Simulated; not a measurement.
Reactions of ClH7N2Si2, SMILES `N[SiH2][SiH](N)Cl`.

Calculated with an electronic-structure code (gas phase, PBE0-D4/def2-TZVP geometries, no zero-point term in ΔE). CCSD(T)/CBS is the MP2 limit (def2-TZVPP, def2-QZVPP) plus CCSD(T) − MP2 in def2-TZVPP, frozen cores. This one scheme is used for every species, atoms too. For atomizations the MP2-based limit and the directly extrapolated one differ by several kJ/mol either way, and by 10 to 25 for some Ge, Se and Sn compounds, so smaller differences from it don't rank the levels. Functionals use def2-TZVPP. Open shells (•) are unrestricted, without spin–orbit coupling. Spin–orbit coupling would lower the free atoms: a little for Cl, Si. Each species was taken in one conformer, which may not be the lowest.

```csv
reaction,CCSD(T)/CBS(def2) (eV)
`N[SiH2][SiH](N)Cl` → `N[SiH](N)Cl` + `[SiH2]`,2.11
`N[SiH2][SiH](N)Cl` + `OCBCl` → `N[SiH](O)Cl` + `N[SiH2]CBCl`,?
`N[SiH2][SiH](N)Cl` + `C=CO[SiH2][SiH3]` → `N[SiH2]O[SiH2][SiH3]` + `C=C[SiH](N)Cl`,-2.22
`N[SiH2][SiH](N)Cl` + CH₃OH → `CO[SiH](N)Cl` + `N[SiH3]`,?
`N[SiH2][SiH](N)Cl` + `N[SiH](O)O` → `N[Si@H](Cl)O[Si@@H](N)O` + `N[SiH3]`,-1.40
`N[SiH2][SiH](N)Cl` + `C=N` → `C=N[SiH](N)Cl` + `N[SiH3]`,-0.57
`N[SiH2][SiH](N)Cl` → `N[SiH](Cl)N[SiH3]`,?
`N[SiH2][SiH](N)Cl` + `O[SiH3]` → `N[SiH](Cl)O[SiH3]` + `N[SiH3]`,-1.39
`N[SiH2][SiH](N)Cl` → Cl• + 7 H• + 2 N• + 2 Si•,40.92
```

**Question.** Fill in the missing values. (Estimate.)

**Answer.** The program gave: `N[SiH2][SiH](N)Cl` + `OCBCl` → `N[SiH](O)Cl` + `N[SiH2]CBCl`: -2.47 eV; `N[SiH2][SiH](N)Cl` + CH₃OH → `CO[SiH](N)Cl` + `N[SiH3]`: -1.20 eV; `N[SiH2][SiH](N)Cl` → `N[SiH](Cl)N[SiH3]`: -0.90 eV.

Largest T1 diagnostic: 0.014, for `[SiH2]`.

Wall times of runs on species here (3 to 14 atoms): PBE0-D4/def2-TZVPP single point (19 runs), 0.25 to 5.5 s each on 2 to 4 threads, plus one NVIDIA H100 GPU for 3 of the runs; PBE0-D4/def2-TZVP vibrational analysis (15 runs), 0.9 s to 3.8 min each on 2 to 4 threads, plus one NVIDIA H100 GPU for one of the runs. They ran on various AMD EPYC, Arm Neoverse and Intel Xeon processors (where recorded). Some hosts and some GPUs were shared with other jobs. The program was a development build.
